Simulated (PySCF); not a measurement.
**Finite-field polarisability of Cl (chlorine, neutral)**

[Ne] 3s2 3p5, 2P determinant. Calculation: PySCF 2.14, in dyall-av2z (13s9p2d, 50 functions); no relativity, point nucleus. Frozen: [Ne]. Energy changes in a uniform field (μhartree):

| axis | F (au) | HF | MP2 | CCSD | CCSD(T) |
| --- | --- | --- | --- | --- | --- |
| x | 0.0041 | -98.857 | -99.360 | -99.737 | -100.045 |
| x | 0.0082 | -395.467 | -397.489 | -398.998 | -400.230 |
| y | 0.0039 | -101.338 | -103.446 | -104.089 | -104.639 |
| y | 0.0078 | -405.456 | -413.907 | -416.479 | -418.681 |

By symmetry the remaining axis equals y.

Task: Derive α along x at CCSD(T) from the two fields.

Result: With ΔE = −αF²/2 − γF⁴/24, α = −(16 ΔE(F) − ΔE(2F))/(6F²) = 11.90 bohr³.

Task: And the mean polarisability at each level?

Result: The components xx, yy, zz at CCSD(T) are 11.90, 13.76, 13.76, the third axis being equal by symmetry to one of the two computed. Means: HF 12.80, MP2 13.01, CCSD 13.08, CCSD(T) 13.14 bohr³. Reference: 14.6 ± 0.1 bohr³ (recommended; Schwerdtfeger and Nagle, table of static dipole polarizabilities (2023 update)).

CCSD(T) lies more than 5 % below the reference, which points to too few diffuse and polarisation functions.

A double-zeta set is small for polarisabilities.
